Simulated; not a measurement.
All-electron atom: Es2+ in [Rn] 5f11 (the NIST ground configuration). Calculated with a radial shooting solver on a logarithmic mesh with Libxc functionals: scalar-relativistic Kohn-Sham, PBE, spin-unpolarised, spherical densities, point nucleus.

Radial electron density D(r) = 4 pi r^2 rho(r):

```
   r/bohr * D(r) (the largest magnitude, 197, reaches the edge; | marks zero)
0.0005075 |   *
0.0006823 |     *
  0.00091 |       *
 0.001223 |           *
 0.001645 |               *
 0.002194 |                     *
  0.00295 |                           *
 0.003934 |                                 *
 0.005289 |                                      *
 0.007111 |                                        *
 0.009485 |                                       *
  0.01275 |                                   *
  0.01714 |                                   *
  0.02287 |                                         *
  0.03074 |                                                   *
  0.04133 |                                                      *
  0.05513 |                                              *
  0.07412 |                                            *
  0.09886 |                                                    *
   0.1329 |                                               *
   0.1787 |                                  *
   0.2383 |                                      *
   0.3204 |                                 *
   0.4308 |                *
   0.5746 |             *
   0.7725 |          *
    1.039 |      *
    1.385 |   *
    1.863 | *
    2.484 *
     3.34 *
     4.49 *
```

D(r) has 4 maxima, at r = 0.00728, 0.0379, 0.107, 0.260 bohr, and minima at 0.0153, 0.0668, 0.187 bohr, inside which lie 1.82, 10.69, 30.31 electrons.

Time and hardware: the calculation behind this took 0.15 s of wall time on one thread (processor not recorded).
